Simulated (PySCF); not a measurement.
3-chloro-1H-silole (C4H5ClSi), SMILES ClC1=C[SiH2]C=C1. Heavy atoms are numbered as in [Cl:1][C:2]1=[CH:3][SiH2:4][CH:5]=[CH:6]1. Hydrogens are named by the atom that carries them.

Geometry: r2SCAN-D4/def2-SVP.

The numbers are results of PBE/def2-TZVP run with PySCF, not measurements.

Atomic charges (e), one atom of each kind:

```csv
atom,meta-Löwdin,IAO,Mulliken,Löwdin
Cl1,-0.04,-0.02,-0.10,0.40
C2,0.02,0.00,0.13,-0.46
C3 (CH),-0.38,-0.46,-0.25,-0.25
Si4 (SiH2),0.58,0.74,0.23,0.32
C5 (CH),-0.35,-0.42,-0.20,-0.23
C6 (CH),-0.10,-0.14,-0.15,-0.16
H on C3,0.14,0.17,0.13,0.14
H on Si4,-0.07,-0.10,-0.02,-0.01
H on C5,0.14,0.17,0.12,0.14
H on C6,0.13,0.16,0.12,0.14
```

Computed Mayer and Wiberg (Löwdin basis) orders of the bonds:
```json
[
 {"bond": "Cl1–C2", "Mayer": "1.04", "Wiberg": "1.68"},
 {"bond": "C2–C3", "Mayer": "1.75", "Wiberg": "1.92"},
 {"bond": "C3–Si4", "Mayer": "1.00", "Wiberg": "1.09"},
 {"bond": "Si4–C5", "Mayer": "0.99", "Wiberg": "1.09"},
 {"bond": "C2–C6", "Mayer": "1.05", "Wiberg": "1.22"},
 {"bond": "C5–C6", "Mayer": "1.86", "Wiberg": "1.98"}
]
```
